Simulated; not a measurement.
All-electron atom: Au2+ in [Xe] 4f14 5d8 6p1 (not the ground configuration). Method: scalar-relativistic Kohn-Sham, XLYP, spin-polarised, spherical densities, finite nucleus; open shells are filled with parallel spins first (spin-orbit coupling, left out, can overturn this in heavy ions); Fermi nuclear charge, rms radius 5.4371 fm; computed with a radial shooting solver on a logarithmic mesh with Libxc functionals.

Unscreened Slater integrals over Kohn-Sham orbitals (hartree). They are taken over the spin-up orbitals. Empty in this configuration: 6s.

F0(6p,6p): 0.30470
F2(6p,6p): 0.16697
F0(6p,5d): 0.37092
F2(6p,5d): 0.12410
G1(6p,5d): 0.055668
G3(6p,5d): 0.045742
F0(6p,5p): 0.38414
F2(6p,5p): 0.090539
G0(6p,5p): 0.016118
G2(6p,5p): 0.021794
F0(6p,4f): 0.40274
F2(6p,4f): 0.041446
G2(6p,4f): 0.0097202
G4(6p,4f): 0.0090405
F0(6p,6s): 0.33521
G1(6p,6s): 0.20803
F0(5d,5d): 0.62189
F2(5d,5d): 0.32347
F4(5d,5d): 0.21459
F0(5d,5p): 0.70691
F2(5d,5p): 0.35081
G1(5d,5p): 0.42225
G3(5d,5p): 0.26172
F0(5d,4f): 0.80491
F2(5d,4f): 0.18843
F4(5d,4f): 0.087725
G1(5d,4f): 0.060408
G3(5d,4f): 0.057522
G5(5d,4f): 0.046202
F0(5d,6s): 0.44772
G2(5d,6s): 0.10669
F0(5p,5p): 0.84591
F2(5p,5p): 0.45632
F0(5p,4f): 1.0424
F2(5p,4f): 0.32380
G2(5p,4f): 0.12214
G4(5p,4f): 0.10372
F0(5p,6s): 0.47105
G1(5p,6s): 0.037467
F0(4f,4f): 1.8342
F2(4f,4f): 0.91119
F4(4f,4f): 0.58028
F6(4f,4f): 0.42002
F0(4f,6s): 0.50144
G3(4f,6s): 0.014932
F0(6s,6s): 0.38267

Derived for the open shells (J is the average intra-shell exchange parameter used in DFT+U). 5d: Racah B = F2/49 - 5 F4/441 = 0.004169 hartree, C = 35 F4/441 = 0.01703 hartree, C/B = 4.09, F4/F2 = 0.663, J = (F2 + F4)/14 = 0.03843 hartree. 6p: J = F2/5 = 0.03339 hartree.

Run time: the run behind this needed 0.42 s of wall time on one thread (processor not recorded).
